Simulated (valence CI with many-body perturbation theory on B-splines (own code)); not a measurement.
Values are calculated unless marked as measured or tabulated.
Basis-set convergence for Rf XCIX

Method: configuration interaction combined with many-body perturbation theory (CI+MBPT): four valence electrons over a frozen Dirac-Fock core [He], radial functions for each j: 9 s, 9 p, 8 d, 6 f, 3 g, 1 h, with the one-electron correlation potential Σ1, the two-electron term Σ2, the three-electron term Σ3, Breit, model QED; selected CI, second order for the rest, scaled by the run's own slope (own B-spline code, finite nucleus).

No measured spectrum was set against this ion. As an estimate, large intervals hold to a few tenths of a per cent, small ones and those within an open d or f shell to about a per cent.

The reference run has the lowest level (2s^2 2p1/2^2) J=0 and an ionisation energy of 42657.6 eV. Its largest variational space holds 20000 state functions.

Levels are named by their leading jj configuration (3d3/2^4 stands for four electrons in 3d with j = 3/2), which in mixed levels can hold well under half, so a name can repeat and another be missing. Letters in brackets count levels of one name in rising energy.

Changed runs:
A. basis 6 s, 6 p, 5 d, 3 f, 1 g
B. basis 5 s, 5 p, 4 d, 2 f

Excitation energies of the reference run in × 10³ cm⁻¹, and shifts in cm⁻¹:

| Level | Reference | A | B |
| --- | --- | --- | --- |
| (2s^2 2p1/2 2p3/2) J=1 | 60231 | +1049 | +907 |
| (2s^2 2p1/2 2p3/2) J=2 | 60333 | +1350 | +1506 |
| (2s 2p1/2^2 2p3/2) J=2 | 64552 | +793 | -44 |
| (2s 2p1/2^2 2p3/2) J=1 | 65729 | +783 | +192 |
| (2s^2 2p3/2^2) J=2 | 121266 | +1752 | +1534 |
| (2s^2 2p3/2^2) J=0 | 122126 | +1525 | +1422 |
| (2s 2p1/2 2p3/2^2) J=2 [a] | 124559 | +1286 | +179 |
| (2s 2p1/2 2p3/2^2) J=3 | 124897 | +2121 | +1481 |
| (2s 2p1/2 2p3/2^2) J=0 | 125959 | +964 | +101 |
| (2s 2p1/2 2p3/2^2) J=2 [b] | 126238 | +1884 | +1480 |
| (2s 2p1/2 2p3/2^2) J=1 [a] | 126239 | +1763 | +1070 |
| (2s 2p1/2 2p3/2^2) J=1 [b] | 126302 | +1688 | +994 |
| Ionisation energy (eV) | 42657.6 | +0.18 | +0.1 |

Run times: 3 timed runs behind this took 5 to 19 s of wall time each, on one thread of Arm Neoverse V1. The hosts were shared with other jobs, which can slow a run.
